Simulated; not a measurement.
Several settings on one geometry of Au(CO)(SiH3) (CH3AuOSi) (that of the charge 0 singlet, PBE-D4/def2-SVP). The program on 4 threads of Intel Xeon Platinum 8488C on a shared host; times are rough.

```csv
atom,x (Å),y (Å),z (Å)
Au1,-0.045,0.177,0.869
C2,-0.227,0.102,2.881
O3,-0.363,-0.153,3.990
Si4,0.128,0.000,-1.516
H5,1.516,0.340,-2.006
H6,-0.830,0.930,-2.222
H7,-0.179,-1.397,-1.996
```

Totals from different functionals, basis sets or treatments of relativity can't be compared as stabilities.

In the def2 sets Au takes a core potential; there is no spin–orbit coupling.

Scalar relativity in a set contracted without it gives distorted totals.

The spins typed aren't always the lowest for that charge.

(1) Give the basis size and estimate the energy, ⟨S²⟩ and time of these runs.

```
run                     method  charge    state                                                            further keys
  1     ROKS ωB97X/def2-mTZVPP      -1  doublet                            scf: {lower_state_search: off}; forces asked
  2  UKS PBE0-D3(BJ)/def2-TZVP       0  triplet  pseudopotentials: {relativity: scalar}; scf: {lower_state_search: off}
  3         RKS B97/def2-mTZVP       0  singlet                            scf: {lower_state_search: off}; forces asked
```

Answers

(1) 
| run | functions | energy (Eh) | ⟨S²⟩ | wall time |
| --- | --- | --- | --- | --- |
| 1 | 121 | -540.4320 | – | 6 s |
| 2 | 157 | -540.6608 | 2.01 | 2.7 s |
| 3 | 110 | -540.3674 | – | 1.6 s |

The highest occupied level of an anion often lies above zero with these methods, and sets without diffuse functions describe the outer electron poorly.
